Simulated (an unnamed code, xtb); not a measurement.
# Two structures of C3H10GaN

We compare I, `C[CH2][Ga]([CH3])[NH2]`, a singlet, with II, a singlet given by its coordinates. Both are isolated molecules in the gas phase, relaxed with PBE-D3(BJ)/def2-SVP; the shapes shown needn't be the lowest conformers.

I (Å):

```xyz
15

C    -2.2146    1.7625   -1.9624
C    -0.6839    1.7075   -1.8694
C    -0.9021    0.5264    1.4587
Ga    0.0231    1.4575   -0.0252
N     1.6793    2.1565    0.3419
H    -2.5715    1.8636   -3.0102
H    -2.6867    0.8473   -1.5471
H    -2.6337    2.6203   -1.3955
H    -0.2911    0.8640   -2.4801
H    -0.2244    2.6231   -2.3000
H    -0.2897    0.5068    2.3815
H    -1.1413   -0.5191    1.1750
H    -1.8634    1.0304    1.6884
H     2.2557    2.6679   -0.3288
H     2.1524    2.0705    1.2433
```

II (Å):

```xyz
15

C     0.7281    2.4783    0.5781
C    -0.2813   -0.4053   -1.0028
C    -0.7265   -1.8519   -1.0186
Ga   -0.4293    0.8679    0.5324
N    -1.3339    0.5764   -1.4565
H     1.3033    2.5919   -0.3629
H     0.1307    3.3977    0.7412
H     1.4562    2.4017    1.4119
H    -1.6251    0.5866    1.5342
H     0.6278   -0.2448   -1.6144
H    -0.9832   -2.2143   -2.0423
H     0.0772   -2.5061   -0.6239
H    -1.6151   -2.0149   -0.3717
H    -2.2780    0.1730   -1.4533
H    -1.1643    1.0186   -2.3675
```

Close contacts (Å): C1–Ga4 1.98, C2–C3 1.51, C2–Ga4 2.00, C2–N5 1.51, Ga4–N5 2.20, C1–H6 1.11, C1–H7 1.11, C1–H8 1.11, C2–H10 1.11, C3–H11 1.12, C3–H12 1.11, C3–H13 1.11, Ga4–H9 1.59, N5–H14 1.03, N5–H15 1.03.

Q: Which of the two would you expect CCSD(T)/def2-SVP + ΔMP2/def2-TZVPP electronic energies to favour?

A: Structure I; the calculation gives E(II) − E(I) = +118.4 kJ/mol.

How the difference moves with the method:

```csv
level,geometry,E(II) − E(I) (kJ/mol),departure from the last row (kJ/mol),"job, with rough time for the two"
PBE-D3(BJ)/def2-SVP,PBE-D3(BJ)/def2-SVP,+95.8,−22.6,"optimisation, 7.8 min"
HF/def2-SVP,PBE-D3(BJ)/def2-SVP,+116.6,−1.8,part of the CCSD(T) run
MP2/def2-SVP,PBE-D3(BJ)/def2-SVP,+111.2,−7.2,part of the CCSD(T) run
CCSD(T)/def2-SVP,PBE-D3(BJ)/def2-SVP,+105.4,−13.0,single point
CCSD(T)/def2-SVP + ΔMP2/def2-TZVPP,PBE-D3(BJ)/def2-SVP,+118.4,,"single point, 3.1 min"
```

The levels shown agree on the order. The largest departure from CCSD(T)/def2-SVP + ΔMP2/def2-TZVPP is that of PBE-D3(BJ)/def2-SVP, 22.6 kJ/mol. Levels run at GFN2-xTB geometries aren't shown. The last row adds to CCSD(T) the change of the MP2 difference between the two basis sets, here +13.0 kJ/mol, a large step that makes the value less sure.

With thermal terms from frequencies at re-optimised GFN2-xTB minima (ideal gas, soft modes damped towards free rotors, one conformer each, 298.15 K, 1 atm): on the last row, ΔE + ΔZPE = +116.7, ΔH = +113.5, ΔG = +120.8 kJ/mol.

The correlated steps freeze 13 core orbitals; the filled d shell of Ga is correlated, in a basis made for valence electrons. Programs: unnamed code, xtb 6.7.1; the last row on 2 threads of Intel(R) Xeon(R) Processor @ 2.50GHz (Skylake/Cascade Lake) on a shared host.

Wall times with 15 atoms in the input: unnamed code (10 runs), 2.5 s to 6.3 min each. They ran on 2 threads of Intel Xeon at 2.5 GHz (Skylake/Cascade Lake). Each time covers all that its run computed. The machines were shared with other jobs. The unnamed code was a development build.
